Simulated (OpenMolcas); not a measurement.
**OpenMolcas run: Yb4+**

Input:

```
&GATEWAY
Coord
1

Yb 0.0 0.0 0.0
Basis=ANO-R3
Group=XYZ
NoMove
AngMom=0.0 0.0 0.0
AMFI
&SEWARD
&RASSCF
FileOrb=start.orb
Symmetry=1
Spin=3
nActEl=12 0 0
Inactive=15 12
Ras2=0 7
CIRoot=21 21 1
SDav=21
CIMx=300
Iter=120 100
PrWF=0.3
OrbListing=Nothing
MaxOrb=0
Atom
>>> COPY $Project.JobIph JOB001
&RASSCF
FileOrb=start.orb
Symmetry=1
Spin=1
nActEl=12 0 0
Inactive=15 12
Ras2=0 7
CIRoot=28 28 1
SDav=28
CIMx=300
Iter=120 100
PrWF=0.3
OrbListing=Nothing
MaxOrb=0
Atom
>>> COPY $Project.JobIph JOB002
&RASSI
NrOfJobIphs=2 18 9
1 2 3 4 5 6 7 8 9 10 11 12 13 14 15 16 17 18
1 2 3 4 5 6 7 8 9
IphNames
JOB001
JOB002
EJob
SpinOrbit
DIPRint=1.0
SOCoupling=1000.0
Subsets=2
MEES
Property=10
'ANGMOM' 1 'ANGMOM' 2 'ANGMOM' 3 'MLTPL  1' 1 'MLTPL  1' 2 'MLTPL  1' 3
'AMFI' 1 'AMFI' 2 'AMFI' 3 'MLTPL  2' 6
SOProperty=3
'ANGMOM' 1 'ANGMOM' 2 'ANGMOM' 3
```

Launched by
```bash
OMP_NUM_THREADS=1 MOLCAS_MEM=2252 MOLCAS_PROJECT=a pymolcas a.inp > a.log  # once for each step of the input, in one work folder
```

A driver script runs the steps one by one and writes start.orb anew before each from the orbitals found so far.

Output, cut to the results:

```
--- SEWARD ---
Basis set label: YB.ANO-R...9S8P5D5F3G2H.

      Electronic valence basis set:
      ------------------
      Associated Effective Charge  70.000000 au
      Associated Actual Charge     70.000000 au
      Nuclear Model: Finite nucleus - Gaussian distribution
        Gaussian exponent, Xi/bohr**(-2):  1.53143E+08

      Shell  nPrim  nBasis  Cartesian Spherical Contaminant
         s      25       9        X
         p      20       8        X
         d      12       5                 X
         f      10       5                 X
         g       6       3                 X
         h       4       2                 X
                  Relativistic X2C integrals
                  Atomic mean-field integrals
--- RASSCF ---
Wave function specifications:
      -----------------------------

      Number of closed shell electrons          54
      Number of electrons in active shells      12
      Max number of holes in RAS1 space          0
      Max nr of electrons in RAS3 space          0
      Number of inactive orbitals               27
      Number of active orbitals                  7
      Number of secondary orbitals             108
      Spin quantum number                      1.0
      State symmetry                             1
Orbital specifications:
      -----------------------

      Symmetry species                           1   2
                                                ag  au
      Frozen orbitals                            0   0
      Inactive orbitals                         15  12
      Active orbitals                            0   7
      RAS1 orbitals                              0   0
      RAS2 orbitals                              0   7
      RAS3 orbitals                              0   0
      Secondary orbitals                        46  62
      Deleted orbitals                           0   0
      Number of basis functions                 61  81
      Number of CSFs                            21
      Number of root(s) required                21
      Iter CI   SX   CI       RASSCF       Energy    max ROT     max BLB   max BLB  Level Ln srch  Step   QN
          iter iter root      energy       change     param      element    value   shift minimum  type update
 Nr of preliminary CI iterations:   1
      Total energies have been shifted. Add               -14000.00 au
        1   1   12    0   -51.08454150    0.00E+00  -1.10E-01*  13  32 2  9.51E-01*  0.00   0.00    SX    NO
        2   1   14    0   -51.51372478   -4.29E-01*  7.29E-02   18  37 2 -6.00E-01*  0.00   0.00    SX    NO
        3   1   13    0   -51.55009816   -3.64E-02* -7.63E-02   16  35 2  6.37E-01*  0.00   0.00    SX    NO
        4   1   13    0   -51.59007904   -4.00E-02*  7.35E-02   13  32 2 -5.56E-01*  0.00   0.00    SX    NO
        5   1   13    0   -51.58752898    2.55E-03* -2.22E-02   13  32 2  5.97E-01*  0.00   0.50    LS   YES
        6   1   13    0   -51.81107650   -2.24E-01*  2.83E-02   19  38 2  2.36E-01*  0.00   1.65    SX   YES
        7   1   13    0   -51.82827861   -1.72E-02*  2.23E-02   19  38 2 -1.74E-01*  0.00   0.57    SX   YES
        8   1   13    0   -51.83419336   -5.91E-03*  2.00E-02   19  38 2  1.55E-01*  0.00   0.54    SX   YES
        9   1   13    0   -51.83814842   -3.96E-03* -1.80E-02   19  38 2 -1.34E-01*  0.00   0.53    SX   YES
       10   1   13    0   -51.84004482   -1.90E-03*  1.68E-02   19  38 2  1.27E-01*  0.00   0.52    SX   YES
        ...
       25   1   12    0   -51.85105485   -5.26E-03* -2.66E-03   16  35 2 -3.87E-02*  0.00   0.70    QN   YES
       26   1    9    0   -51.85221622   -1.16E-03* -3.72E-05   19  45 2  3.52E-04*  0.00   1.00    QN   YES
       27   1    8    0   -51.85221635   -1.36E-07* -8.53E-06   15  18 1 -5.69E-05   0.00   1.09    QN   YES
       28   1    4    0   -51.85221636   -2.99E-09  -4.08E-07   19  38 2  3.80E-06   0.00   1.01    QN   YES
      Convergence after 28 iterations
       29   1    4    0   -51.85221636   -4.37E-11  -4.08E-07    3  18 1  6.18E-07   0.00   1.01    QN   YES
      Natural orbitals and occupation numbers for root  1
      sym 2:   1.936838   1.362499   1.936838   2.000000   1.362499   1.700663   1.700663
      Natural orbitals and occupation numbers for root  2
      sym 2:   2.000000   1.662130   1.380286   1.957583   1.662130   1.957583   1.380286
      Natural orbitals and occupation numbers for root  3
      sym 2:   1.985422   2.000000   1.422853   1.985422   1.591725   1.591725   1.422853
...
--- RASSI ---
SPIN-FREE ENERGIES:
  (Shifted by EMIN (a.u.) =     -14051.8913959695)

 SF State       Relative EMIN(au)   Rel lowest level(eV)    D:o, cm**(-1)      L_eff

     1             0.0000000000        0.0000000000              0.0000         5.0
     2             0.0000000000        0.0000000000              0.0000         5.0
     3             0.0000000000        0.0000000000              0.0000         5.0
     4             0.0000000000        0.0000000000              0.0000         5.0
     5             0.0000000000        0.0000000000              0.0000         5.0
     6             0.0000000000        0.0000000000              0.0000         5.0
     7             0.0000000000        0.0000000000              0.0000         5.0
     8             0.0000000000        0.0000000000              0.0000         5.0
     9             0.0000000000        0.0000000000              0.0000         5.0
    10             0.0000000000        0.0000000000              0.0000         5.0
    11             0.0000000000        0.0000000000              0.0000         5.0
    12             0.0391796120        1.0661315551           8598.9309         3.0
    13             0.0391796120        1.0661315551           8598.9309         3.0
    14             0.0391796120        1.0661315551           8598.9309         3.0
    15             0.0391796120        1.0661315551           8598.9309         3.0
    16             0.0391796120        1.0661315551           8598.9309         3.0
    17             0.0391796120        1.0661315551           8598.9309         3.0
    18             0.0391796120        1.0661315551           8598.9309         3.0
    19             0.0448795290        1.2212341981           9849.9181         4.0
    20             0.0448795290        1.2212341981           9849.9181         4.0
    21             0.0448795290        1.2212341981           9849.9181         4.0
...
```

Levels above the lowest, from the spin-orbit matrix, grouped by J:

```
Configuration  Term  J  E (cm-1)  Measured (cm-1)  Term weight %  Second
         4f12    3H  6       0.0              0.0            100        
         4f12    3F  4      6966                              55   35 1G
         4f12    3H  5      9367             9580            100        
         4f12    3H  4     14872            14405             57   34 3F
         4f12    3F  3     17966            16372            100        
         4f12    3F  2     22649            16877            100
```

Against the 4 measured excited levels shown (the list in Tchang-Brillet, Wyart, Meftah and Ait Mammar, Atoms 6, 52 (2018)) the mean absolute deviation is 2000 cm-1; the largest miss in energy is 4f12 3F2: computed 22649, measured 16877 cm-1 (+34.2 %).

The pairing of one computed level and its measured partner. Energies are in cm-1, and the miss is computed minus measured.

```
   Level  Measured  Computed   Miss  Term weight %                      Paired by  Pair
4f12 3F2     16877     22649  +5772            100  name (listed term from a fit)  firm
```

"Name" means that the configuration has one term of that name, and list and calculation one level of it with that J. This measured value was read from a digital text, not a scan. The spin-orbit step lacks a higher 1D term of 4f12, which would mix with 4f12 3F2 and lower it. The pairing is firm, so the calculation misses by this amount.

Some high roots are left out of the spin-orbit mixing, which shifts the levels that they would mix with. Without dynamic correlation the higher terms of the ground configuration tend to stand too high. Measured partners are found by configuration, term and J, whatever the size of the miss. A level has none where the measured list used here lacks it or the names do not pair, as when under 55 % of the level is one term. A level without a partner can miss by more than the paired ones, and the real levels can be mixed otherwise than the computed ones. Levels of configurations outside the active space are missing. The first state left out of the spin-orbit step lies near 30000 cm-1 above the lowest spin-free state of the reference (among the parities and spins computed), and the list stops at four fifths of that energy or lower.

The RASSCF and RASSI steps took 23 s on 1 thread of AMD EPYC 9R45 96-Core Processor (Zen 5), on a shared host; the integral step is not counted.

The term weight is that of the spin-free term in the level, not the purity of its configuration.
